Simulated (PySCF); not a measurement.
Lowest triplet excitation (TDA) (eV) of eight silicon and germanium compounds: TDA-PBE beside TDA-B3LYP, computed with PySCF for isolated molecules in the bases named; differences from unrounded values. The eight are the first of their class met in an unordered collection, after screening for sound electronic states; none was chosen by its value. Each molecule has one DFT geometry for both levels.

| molecule | basis | TDA-B3LYP | TDA-PBE | difference |
|---|---|---|---|---|
| Si(H)(Me)(OH)(NH2) (CH7NOSi), SMILES C[SiH](O)N | def2-SVPD | 6.04 | 5.60 | -0.44 |
| C₃H₁₃NSi₂, SMILES C[SiH2]N[C@H](C)[SiH3] | def2-SVPD | 5.39 | 4.85 | -0.54 |
| F₂H₅NSi₂, SMILES F[SiH](F)N[SiH3] | def2-SVPD | 6.29 | 5.85 | -0.44 |
| Si(F)2(vinyl)(OH) (C2H4F2OSi), SMILES C=C[Si](O)(F)F | def2-SVPD | 4.25 | 4.32 | 0.06 |
| C₂H₇ClGe, SMILES C[CH2][GeH2][Cl] | def2-SVPD | 6.17 | 5.79 | -0.39 |
| CH9NOSi3, SMILES [SiH3][C@H]1N[SiH2]O[SiH2]1 | def2-SVPD | 5.27 | 4.61 | -0.66 |
| C₂H₄Cl₂Si, SMILES C=C[SiH](Cl)Cl | def2-SVPD | 4.23 | 4.27 | 0.03 |
| SiF2ClBr, SMILES F[Si](F)(Cl)Br | def2-SVPD | 6.40 | 6.06 | -0.35 |

TDA-PBE lies below TDA-B3LYP in 6 and above it in 2 of the eight; the mean signed difference is -0.34 and the largest -0.66 eV.
